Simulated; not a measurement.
Po II, 83 electrons, occupied as [Xe] 4f14 5d9 6s2 6p3 5f1 (not the ground configuration). Method: Dirac Kohn-Sham, PBE, spin-unpolarised, spherical densities, point nucleus; open shells fill j = l - 1/2 first; computed with a radial shooting solver on a logarithmic mesh with Libxc functionals.

Normalised radial functions P(r) = r R(r) (large component), r in bohr:

r            5p3/2    5d5/2
0.0007083   0.0010   0.0000
0.0009912   0.0019   0.0000
0.001398    0.0036   0.0000
0.001957    0.0067   0.0001
0.002738    0.0123   0.0001
0.003831    0.0222   0.0004
0.005361    0.0395   0.0010
0.007562    0.0690   0.0025
0.01058     0.1144   0.0062
0.01481     0.1791   0.0147
0.02072     0.2576   0.0337
0.02923     0.3250   0.0735
0.0409      0.3197   0.1439
0.05724     0.1693   0.2478
0.08009    -0.1398   0.3519
0.1121     -0.4344   0.3602
0.1581     -0.3562   0.1418
0.2212      0.2110  -0.2696
0.3096      0.6781  -0.5478
0.4332      0.2834  -0.2972
0.6111     -0.7334   0.4233
0.8551     -1.2298   0.9871
1.197      -0.8776   0.9817
1.674      -0.3289   0.5885
2.343      -0.0623   0.2196
3.305      -0.0047   0.0444
4.625      -0.0001   0.0044
6.472      0.0000   0.0002
9.056      0.0000   0.0000
12.77      0.0000   0.0000
17.88      0.0000   0.0000
25.01       0.0000   0.0000

5p3/2: eigenvalue -117.56 eV, 3 radial nodes at r = 0.0698, 0.199, 0.479 bohr, <r> = 0.941 bohr, 90 % of the charge inside 1.35 bohr. 5d5/2: eigenvalue -49.470 eV, 2 radial nodes at r = 0.179, 0.506 bohr, <r> = 1.17 bohr, 90 % of the charge inside 1.73 bohr.

Time and hardware: the calculation behind this took 0.22 s of wall time on one thread (processor not recorded).
